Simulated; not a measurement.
Reactions of C2H7GaO2 (`C[O][GaH][O]C`).

Program: an electronic-structure code. Geometries: PBE0-D4/def2-TZVP. ΔE: electronic, gas phase. CCSD(T)/CBS is the MP2 limit (def2-TZVPP, def2-QZVPP) plus CCSD(T) − MP2 in def2-TZVPP, frozen cores. This one scheme is used for every species, atoms too. Double bonds are as drawn, so ΔE can hold a change between cis and trans. Open shells (•) are unrestricted, without spin–orbit coupling. Spin–orbit coupling would lower the free atoms: a little for F. Elements past krypton have def2 core potentials. Bonds to Ga, Nb, Se are less sure, by a few kJ/mol each and by 10 to 20 or more in all where they break to atoms, as the def2 sets lack core-valence functions. Scalar relativity is left out up to krypton. Each species was taken in one conformer, which may not be the lowest.

```
                                                                                       reaction  CCSD(T)/CBS(def2) (kJ/mol)
                                 `C[O][GaH][O]C` + `O/C=C\Cl` → `C/C(Cl)=C\O` + `C[O][GaH][OH]`                         -60
`C[O][GaH][O]C` + `[CH3][Nb](=[NH])([NH2])[F]` → `C[N]=[Nb]([CH3])([NH2])[F]` + `C[O][GaH][OH]`                         -51
                                       `C[O][GaH][O]C` + `OB(F)F` → `COB(F)F` + `C[O][GaH][OH]`                           ?
                        `C[O][GaH][O]C` + `C[O][AlH][SeH]` → `C[O][GaH][SeH]` + `C[O][AlH][O]C`                         -58
                                              `C[O][GaH][O]C` + `[OH]`• → `C[O][Ga][O]C`• + H₂O                           ?
                                                   `C[O][GaH][O]C` + F• → `C[O][Ga][O]C`• + H–F                        -228
                               `C[O][GaH][O]C` + `C=C=C(O)Cl` → `CC=C=C(O)Cl` + `C[O][GaH][OH]`                         -75
```

Problem. Fill in the missing values. (An estimate is asked.)

Solution. The program gave: `C[O][GaH][O]C` + `OB(F)F` → `COB(F)F` + `C[O][GaH][OH]`: -7.9 kJ/mol; `C[O][GaH][O]C` + `[OH]`• → `C[O][Ga][O]C`• + H₂O: -161.1 kJ/mol.

Largest T1 diagnostic: 0.020, for `[CH3][Nb](=[NH])([NH2])[F]`.

Wall-clock times of runs on species here (2 to 14 atoms): CCSD(T)/def2-QZVPP single point (5 runs), 0.75 to 68 s each on 2 to 4 threads, plus one NVIDIA H100 GPU for one of the runs; PBE0-D4/def2-TZVP vibrational analysis (15 runs), 0.8 s to 3.3 min each on 2 to 4 threads, plus one NVIDIA H100 GPU for 3 of the runs. They ran on various AMD EPYC, Arm Neoverse and Intel Xeon processors (where recorded). Some hosts and some GPUs were shared with other jobs. The program was a development build.
